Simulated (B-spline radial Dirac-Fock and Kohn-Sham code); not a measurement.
Relativistic shifts of the levels of Bk⁷⁺

System: Bk⁷⁺ in the configuration [Rn] 5f4.

Both columns are ΔSCF binding energies of the configuration average from a radial atomic solver: non-relativistic Hartree-Fock with a point nucleus, and Dirac-Fock with a finite nucleus and the Coulomb interaction alone, averaged over the two j levels with weights 2j+1.

| shell | Hartree-Fock (eV) | Dirac-Fock (eV) | shift (eV) | shift (%) |
| --- | --- | --- | --- | --- |
| 1s | 112882.3 | 132554.8 | +19672.48 | +17.43 |
| 2s | 20030.7 | 25512.6 | +5481.92 | +27.37 |
| 2p | 19391.2 | 21288.0 | +1896.77 | +9.78 |
| 3s | 5281.9 | 6702.5 | +1420.60 | +26.90 |
| 3p | 4966.6 | 5511.9 | +545.31 | +10.98 |
| 3d | 4383.4 | 4348.8 | -34.57 | -0.79 |
| 4s | 1489.3 | 1882.3 | +393.05 | +26.39 |
| 4p | 1339.8 | 1483.3 | +143.55 | +10.71 |
| 4d | 1062.1 | 1046.6 | -15.49 | -1.46 |
| 4f | 674.3 | 623.6 | -50.66 | -7.51 |
| 5s | 425.3 | 524.4 | +99.10 | +23.30 |
| 5p | 362.4 | 392.9 | +30.55 | +8.43 |
| 5d | 249.1 | 240.2 | -8.94 | -3.59 |
| 5f | 121.0 | 108.8 | -12.18 | -10.07 |
| 6s | 136.4 | 159.2 | +22.81 | +16.73 |
| 6p | 112.8 | 118.6 | +5.76 | +5.11 |

Relativity binds 1s, 2s, 2p, 3s, 3p, 4s, 4p, 5s, 5p, 6s, 6p more strongly, among those listed most of all 2s in relative terms, and 3d, 4d, 4f, 5d, 5f more weakly, because the contracted s and p shells screen the nucleus better.

Values without a named source are computed, but for edge energies of neutral atoms, which are taken from tables.
